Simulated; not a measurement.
All-electron atom: Np64+ in [Ar] 3d10 4s1. All-electron calculation, Dirac Kohn-Sham, BLYP, spin-unpolarised, spherical densities, finite nucleus; Fermi nuclear charge, rms radius 5.7436 fm. Program: a radial shooting solver on a logarithmic mesh with Libxc functionals.

Radial electron density D(r) = 4 pi r^2 rho(r):

```
   r/bohr * D(r) (the largest magnitude, 175, reaches the edge; | marks zero)
 0.001547 |            *
 0.001745 |              *
 0.001952 |                *
   0.0022 |                   *
 0.002481 |                     *
 0.002775 |                        *
 0.003129 |                           *
 0.003528 |                              *
 0.003946 |                                *
 0.004449 |                                   *
 0.005016 |                                      *
  0.00561 |                                        *
 0.006326 |                                          *
 0.007132 |                                            *
 0.007978 |                                            *
 0.008995 |                                            *
  0.01014 |                                            *
  0.01134 |                                           *
  0.01279 |                                         *
  0.01442 |                                        *
  0.01613 |                                       *
  0.01819 |                                      *
   0.0205 |                                       *
  0.02293 |                                        *
  0.02586 |                                           *
  0.02916 |                                               *
  0.03261 |                                                  *
  0.03677 |                                                     *
  0.04146 |                                                      *
  0.04637 |                                                     *
  0.05228 |                                                  *
  0.05895 |                                              *
  0.06593 |                                          *
  0.07434 |                                        *
  0.08382 |                                         *
  0.09375 |                                           *
   0.1057 |                                              *
   0.1192 |                                               *
   0.1333 |                                             *
   0.1503 |                                       *
   0.1695 |                              *
   0.1895 |                     *
   0.2137 |             *
    0.241 |       *
   0.2695 |    *
   0.3039 |  *
   0.3426 |*
   0.3832 |*
   0.4321 *
   0.4872 *
   0.5449 *
   0.6144 *
   0.6927 *
   0.7748 *
```

D(r) has 3 maxima, at r = 0.00857, 0.0415, 0.117 bohr, and minima at 0.0182, 0.0774 bohr, inside which lie 2.10, 11.03 electrons.

Timing: the run behind this needed 0.08 s (wall time) on one thread (processor not recorded).
